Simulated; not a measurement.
`C[SiH2][AlH][OH]`, relaxed with RKS PBE-D4/def2-SVP from a rough embedded geometry. The force threshold is 0.03 eV/Å; the program also tests the step.

The species carries charge 0 and has multiplicity 1.

Start:

```xyz
11

C    -1.528    0.273    0.553
Si    0.231    0.339    1.018
Al    1.503   -0.579   -0.728
O     1.456    0.073   -2.352
H    -1.895   -0.719    0.383
H    -1.730    0.907   -0.391
H    -2.180    0.743    1.365
H     0.646    1.694    1.273
H     0.397   -0.474    2.218
H     2.389   -1.929   -0.465
H     0.710   -0.327   -2.874
```

(1) How much energy does the relaxation release, and in how many steps? (Best estimate.)

(2) Which bonds change most? (An estimate is asked.)

(3) Give the relaxed structure. (An estimate is asked.)

## Answers

(1) The calculation gave: 0.62 eV, in 25 steps, 3 of them rejected.

(2) The calculation gave: Si2–Al3 from 2.347 to 2.452 Å; C1–Si2 from 1.820 to 1.902 Å; Si2–H8 from 1.439 to 1.514 Å; Si2–H9 from 1.459 to 1.513 Å.

(3) The program gave:
```xyz
11

C    -1.635    0.502    0.577
Si    0.170    0.198    1.092
Al    1.557   -0.563   -0.781
O     0.718   -0.598   -2.291
H    -2.093   -0.433    0.196
H    -1.684    1.256   -0.235
H    -2.241    0.866    1.432
H     0.753    1.468    1.674
H     0.218   -0.815    2.216
H     3.101   -1.008   -0.756
H     1.137   -0.873   -3.123
```
